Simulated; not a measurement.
Reactions of `[SiH3][O][In]([SH])[Cl]`.

Calculated with an electronic-structure code (gas phase, PBE0-D4/def2-TZVP geometries, no zero-point term in ΔE). CBS: MP2 limit from def2 TZ/QZ plus the TZ coupled-cluster correction, frozen cores. This one scheme is used for every species. Functionals use def2-TZVPP. Elements past krypton have def2 core potentials. For Ge, In outer-core shells are correlated without core-valence functions, which leaves a few kJ/mol of doubt a bond. Scalar relativity is left out up to krypton. Each species was taken in one conformer, which may not be the lowest.

| reaction | CCSD(T)/CBS(def2) (eV) |
| --- | --- |
| `[SiH3][O][In]([SH])[Cl]` + H₂O → `[OH][In]([SH])[Cl]` + `O[SiH3]` | 0.21 |
| `[SiH3][O][In]([SH])[Cl]` + H₂S → `[SH][In]([SH])[Cl]` + `O[SiH3]` | -0.46 |
| `[SiH3][O][In]([SH])[Cl]` + `[OH][GeH]([F])[F]` → `[OH][In]([SH])[Cl]` + `[F][GeH]([F])[O][SiH3]` | 0.04 |
| `[SiH3][O][In]([SH])[Cl]` + NH₃ → `[NH2][In]([SH])[O][SiH3]` + HCl | 1.05 |
| `[SiH3][O][In]([SH])[Cl]` + `C=C[SiH](C)O` → `C=C[SiH](C)O[SiH3]` + `[OH][In]([SH])[Cl]` | -0.07 |
| `[SiH3][O][In]([SH])[Cl]` + H₂O → `[OH][In]([Cl])[O][SiH3]` + H₂S | 0.74 |
| `[SiH3][O][In]([SH])[Cl]` + `OB(O)O` → `OB(O)O[SiH3]` + `[OH][In]([SH])[Cl]` | ? |
| `[SiH3][O][In]([SH])[Cl]` + H–F → `[F][In]([SH])[O][SiH3]` + HCl | ? |
| `[SiH3][O][In]([SH])[Cl]` + `O[SiH3]` → `[SiH3][O][In]([Cl])[O][SiH3]` + H₂S | ? |
| `[SiH3][O][In]([SH])[Cl]` + `[OH][GeH2][OH]` → `[OH][GeH2][O][SiH3]` + `[OH][In]([SH])[Cl]` | -0.03 |

Q: Fill in the missing values. (Estimate.)

A: The calculation gave: `[SiH3][O][In]([SH])[Cl]` + `OB(O)O` → `OB(O)O[SiH3]` + `[OH][In]([SH])[Cl]`: +0.13 eV; `[SiH3][O][In]([SH])[Cl]` + H–F → `[F][In]([SH])[O][SiH3]` + HCl: +0.65 eV; `[SiH3][O][In]([SH])[Cl]` + `O[SiH3]` → `[SiH3][O][In]([Cl])[O][SiH3]` + H₂S: +0.54 eV.

Largest T1 diagnostic: 0.015, for `[F][In]([SH])[O][SiH3]`.

Wall-clock times of runs on species here (2 to 16 atoms): PBE0-D4/def2-TZVPP single point (21 runs), 0.15 to 18 s each on 2 to 4 threads, plus one NVIDIA H100 GPU for one of the runs; PBE0-D4/def2-TZVP vibrational analysis (14 runs), 0.8 s to 7.6 min each on 2 to 4 threads, plus one NVIDIA H100 GPU for one of the runs. They ran on various AMD EPYC and Arm Neoverse processors (where recorded). Some hosts and some GPUs were shared with other jobs. The program was a development build.
